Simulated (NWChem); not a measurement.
```
         SMILES  formula       geometry optimised at
-  ------------  -------  --------------------------
A  C(=C)C[SiH3]   C3H8Si               PBE0/def2-SVP
B  C/C=C\[SiH3]   C3H8Si               PBE0/def2-SVP
C     N[SiH2]CF  CH6FNSi  B3LYP/6-31G* (spherical d)
D   [SiH3]C1CC1   C3H8Si               PBE0/def2-SVP
```

Q: Rank by dipole moment, lowest first, as NWChem gives it at B3LYP/def2-TZVP. Flexible species stand in one conformer each, which need not be the lowest.

A: A (0.56 D), D (0.95 D), B (1.25 D), C (2.99 D)
